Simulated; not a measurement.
All-electron atom: Ru2+ in [Kr] 4d5 5d1 (not the ground configuration).

Method: Dirac Kohn-Sham, BLYP, spin-unpolarised, spherical densities, point nucleus; open shells fill j = l - 1/2 first; computed with a radial shooting solver on a logarithmic mesh with Libxc functionals.

Energy parts (eV):
| part | energy |
|---|---|
| total | -123280.804 |
| kinetic | 128301.569 |
| electron-nucleus | -297068.411 |
| Hartree | 49112.767 |
| exchange-correlation | -3626.729 |

Orbitals (lengths in bohr, moments of r in powers of bohr; <r^-3> diverges for s and p1/2):
orbital	occ.	eigenvalue (eV)	<r^-3>
1s1/2	2	-21958.61	-
2s1/2	2	-3181.052	-
2p1/2	2	-2941.801	-
2p3/2	4	-2810.804	2803
3s1/2	2	-583.3829	-
3p1/2	2	-490.5965	-
3p3/2	4	-468.3673	482.5
3d3/2	4	-304.0646	72.10
3d5/2	6	-299.7323	68.40
4s1/2	2	-104.0659	-
4p1/2	2	-76.1453	-
4p3/2	4	-72.6375	76.27
4d3/2	4	-30.8212	6.985
4d5/2	1	-30.4122	6.584
5d3/2	1	-9.1456	0.7721
5d5/2	0	-9.1002	0.7378

The highest occupied level is 5d3/2 at -9.146 eV. The density falls to 0.001 e/bohr^3 at r = 4.63 bohr.

Time and hardware: the calculation behind this needed 0.1 s on one thread (processor not recorded).
